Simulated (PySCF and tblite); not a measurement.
Results of a calculation; reference values are marked as such.
C₅H₅ClF₂Si, numbered as in [F:1][CH:2]([F:3])[Si@@H:4]1[CH:5]=[CH:6][CH:7]=[C:8]1[Cl:9].

Geometries GFN2-xTB; weights from PBE0-D3(BJ)/def2-SVP (IEF-PCM, tetrahydrofuran) energies and GFN2-xTB thermal corrections, with symmetry numbers and mirror pairs. Conformers within 2.5 kcal/mol (GFN2-xTB free energy) were kept, 3 at most. GIAO shieldings: WP04/pcSseg-1 (IEF-PCM, tetrahydrofuran). Shifts are against TMS (¹H), TMS (¹³C), TMS (²⁹Si) at the same level. Run with PySCF (density fitting) and tblite.

Torsions listed: F1–C2–Si4–C5. The 5-ring runs over atoms 4–5–6–7–8.

```tsv
conformer	shape	symmetry	E(GFN2) kcal/mol	E(DFT) kcal/mol
1	5-ring flat; 178°	C1	0.04	0.00
2	5-ring flat; -85°	C1	0.00	0.02
3	5-ring flat; 54°	C1	0.83	0.17
```

Task: How much do the weights at 298.15 K and the averaged shift of H2 depend on how the conformers are weighted?

Result: 
```csv
weighting,1 (%),2 (%),3 (%),δ (ppm),rms dipole (D)
"DFT energy with thermal terms, symmetry and mirror images (full scheme)",41,34,25,6.64,2.93
DFT energy with symmetry and mirror images,37,35,28,6.65,2.93
bare DFT energy,37,35,28,6.65,2.93
GFN2-xTB energy with symmetry and mirror images,43,46,11,6.64,2.72
GFN2-xTB free energy,47,43,10,6.63,2.74
leading conformer alone,100,0,0,6.53,3.19
equal weights,33,33,33,6.66,2.99
"full scheme, search stopped after three starts",54,46,0,6.62,2.66
```

The largest departure from the full scheme, 0.11 ppm, comes with: leading conformer alone.


Conformer gaps in def2-SVP on xTB geometries can be 2 kcal/mol too large for S=O, P=O and other polar bonds.

Time and hardware: the run behind this (14 atoms in its input) took 4.1 min of wall time on one thread of AMD EPYC. The host was shared with other jobs.
